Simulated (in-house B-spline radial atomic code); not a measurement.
Inner levels of polonium as electrons are removed. A shift is the extra binding of the orbital against the neutral atom ([Xe] 4f14 5d10 6s2 6p4). Computed with an all-electron radial atomic-structure program (B-spline basis): non-relativistic Hartree-Fock, average of the configuration, point nuclei.

This level leaves out relativity, spin-orbit splitting included, which matters for heavy ions.

| ion | configuration | shift of 2p (eV) | shift of 3s (eV) | shift of 3p (eV) | radius of 2p (bohr) | radius of 3s (bohr) | radius of 3p (bohr) | Σ<r²> (bohr²) |
| --- | --- | --- | --- | --- | --- | --- | --- | --- |
| Po51+ | [Ar] 3d10 4s2 4p3 | 2711 | 2559.88 | 2569.95 | 0.063804 | 0.18538 | 0.17625 | 1.3294 |
| Po52+ | [Ar] 3d10 4s2 4p2 | 2802.62 | 2640.13 | 2650.49 | 0.063791 | 0.18518 | 0.17607 | 1.1803 |
| Po53+ | [Ar] 3d10 4s2 4p1 | 2895.06 | 2720.98 | 2731.63 | 0.063778 | 0.18498 | 0.17588 | 1.0338 |
| Po54+ | [Ar] 3d10 4s2 | 2988.33 | 2802.42 | 2813.37 | 0.063765 | 0.18478 | 0.17569 | 0.88985 |
| Po55+ | [Ar] 3d10 4s1 | 3079.76 | 2881.12 | 2894.66 | 0.063753 | 0.1848 | 0.17551 | 0.74476 |
| Po56+ | [Ar] 3d10 | ? | ? | ? | ? | ? | ? | ? |
| Po57+ | [Ar] 3d9 | 3355.03 | 3092.64 | 3111.35 | 0.063686 | 0.18386 | 0.17446 | 0.56891 |
| Po58+ | [Ar] 3d8 | ? | ? | ? | ? | ? | ? | ? |
| Po59+ | [Ar] 3d7 | 3727.22 | 3360.52 | 3384.62 | 0.063575 | 0.18225 | 0.17275 | 0.50536 |
| Po60+ | [Ar] 3d6 | 3916.29 | 3496.08 | 3523.04 | 0.063517 | 0.18146 | 0.1719 | 0.47476 |
| Po61+ | [Ar] 3d5 | ? | ? | ? | ? | ? | ? | ? |
| Po62+ | [Ar] 3d4 | 4300.38 | 3770.44 | 3803.42 | 0.063398 | 0.17989 | 0.17023 | 0.41581 |
| Po63+ | [Ar] 3d3 | 4495.37 | 3909.22 | 3945.39 | 0.063336 | 0.17911 | 0.1694 | 0.38741 |
| Po64+ | [Ar] 3d2 | 4692.32 | 4049.08 | 4088.53 | 0.063274 | 0.17834 | 0.16858 | 0.3597 |
| Po65+ | [Ar] 3d1 | 4891.23 | 4190.01 | 4232.85 | 0.06321 | 0.17757 | 0.16777 | 0.33265 |
| Po66+ | [Ne] 3s2 3p6 | 5092.09 | 4332.01 | 4378.35 | 0.063145 | 0.17681 | 0.16696 | 0.30625 |
| Po67+ | [Ne] 3s2 3p5 | 5274.75 | 4457.24 | 4517.27 | 0.063136 | 0.17624 | 0.16624 | 0.27233 |
| Po68+ | [Ne] 3s2 3p4 | 5458.73 | 4583.18 | 4657.02 | 0.063081 | 0.17568 | 0.16557 | 0.23896 |
| Po69+ | [Ne] 3s2 3p3 | 5644.02 | 4709.85 | 4797.63 | 0.063025 | 0.17513 | 0.16491 | 0.20611 |

(1) Fill in the row of Po56+.

(2) Fill in the row of Po58+.

(3) Fill in the row of Po61+.

## Answers

(1) shift of 2p (eV): 3171.92; shift of 3s (eV): 2960.33; shift of 3p (eV): 2976.5; radius of 2p (bohr): 0.06374; radius of 3s (bohr): 0.18466; radius of 3p (bohr): 0.17533; Σ<r²> (bohr²): 0.60193.

(2) shift of 2p (eV): 3540.13; shift of 3s (eV): 3226.04; shift of 3p (eV): 3247.39; radius of 2p (bohr): 0.063631; radius of 3s (bohr): 0.18305; radius of 3p (bohr): 0.1736; Σ<r²> (bohr²): 0.53673.

(3) shift of 2p (eV): 4107.35; shift of 3s (eV): 3632.72; shift of 3p (eV): 3662.64; radius of 2p (bohr): 0.063458; radius of 3s (bohr): 0.18067; radius of 3p (bohr): 0.17106; Σ<r²> (bohr²): 0.44492.

Time and hardware: 20 timed runs behind this took 0.03 to 0.12 s of wall time each (median 0.04 s), on one thread (processor not recorded).
